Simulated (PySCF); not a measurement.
Precursor series Hf F-OCH3. Isolated molecules, 0 K electronic values unless said otherwise. One relaxed conformer stands for each flexible species; it need not be the lowest.

These are PBE-D3(BJ)/def2-TZVP // r2SCAN-D4/def2-SVP run with PySCF values and carry that method's errors. All candidates: neutral, multiplicity 1. 

- HOMO–LUMO gap = 6.27 eV
- LUMO = -1.24 eV
- HOMO = -7.51 eV

Problem. Say which member has these values.
(A) [Hf(F)3(OCH3)]
(B) [Hf(F)(OCH3)3]
(C) [Hf(F)4]
(D) [Hf(F)2(OCH3)2]

Solution. A, [Hf(F)3(OCH3)]. The others give [Hf(F)(OCH3)3]: 5.61 eV, -0.71 eV, -6.32 eV; [Hf(F)2(OCH3)2]: 5.90 eV, -0.94 eV, -6.85 eV; [Hf(F)4]: 8.45 eV, -1.65 eV, -10.10 eV
